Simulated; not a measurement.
Computed with an electronic-structure code on PBE0-D4/def2-TZVP structures; ΔE is electronic, products minus reactants. CCSD(T)/CBS adds triple-zeta CCSD(T) − MP2 to the extrapolated MP2 energy (def2 sets, frozen cores). Functionals use def2-TZVPP. B3LYP here is the variant with VWN-RPA as its local correlation; programs differ in this. For Se outer-core shells are correlated without core-valence functions, which leaves a few kJ/mol of doubt a bond. Scalar relativity is left out up to krypton. One conformer a species, not always the lowest.

Consider the isomerisation: `C[Se][SiH2]S` → `C[SiH](S)[SeH]`.

`C[Se][SiH2]S`:

```xyz
10

C    -0.218    1.590   -0.796
Se   -1.498    0.459    0.159
Si   -0.221   -1.405    0.228
S     1.677   -1.101    1.163
H     0.742    1.570   -0.283
H    -0.626    2.599   -0.779
H    -0.112    1.251   -1.824
H     0.151   -1.885   -1.127
H    -1.048   -2.411    0.937
H     1.154   -0.668    2.323
```

`C[SiH](S)[SeH]`:

Cartesian coordinates in Å:
```
C -0.075 0.719 -1.062
Si 0.508 -0.119 0.495
S -0.007 -2.196 0.478
Se -0.389 0.763 2.390
H 0.178 1.781 -1.030
H -1.156 0.619 -1.172
H 0.404 0.275 -1.939
H 1.968 0.083 0.682
H 0.331 -2.378 -0.812
H -1.762 0.452 1.970
```

| level | ΔE (kJ/mol) |
| --- | --- |
| PBE-D4 | -47.1 |
| r2SCAN-D4 | -51.5 |
| B3LYP-D4 | -47.4 |
| PBE0 | -49.5 |
| B3LYP | -47.0 |
| HF/def2-TZVPP | -48.1 |
| SCS-MP2/def2-TZVPP | -46.1 |
| SCS-MP2/def2-QZVPP | -47.2 |

What does CCSD(T)/CBS give? (Estimate.)

Computed: -50.1 kJ/mol. The listed levels differ from it by 3.0, -1.4, 2.7, 0.6, 3.1, 2.0, 4.0, 2.9 kJ/mol.

Largest T1 diagnostic among the species: 0.010.

CCSD(T)/CBS has its own doubt, a few kJ/mol and more with outer-core shells, so smaller differences from it don't rank the levels.

Wall times of runs on species here (10 atoms): PBE-D4/def2-TZVPP single point (2 runs), 2.9 to 3.1 s each; PBE0-D4/def2-TZVPP single point (2 runs), 4.2 to 4.3 s each; B3LYP-D4/def2-TZVPP single point (2 runs), 6.5 s each; MP2/def2-QZVPP single point (2 runs), 25 to 27 s each; PBE0-D4/def2-TZVP relaxation (2 runs), 40 to 47 s each; CCSD(T)/def2-TZVPP single point (2 runs), 2.9 to 3 min each. They ran on 4 threads of Arm Neoverse V1. The hosts were shared, so the times are rough. The program was a development build.
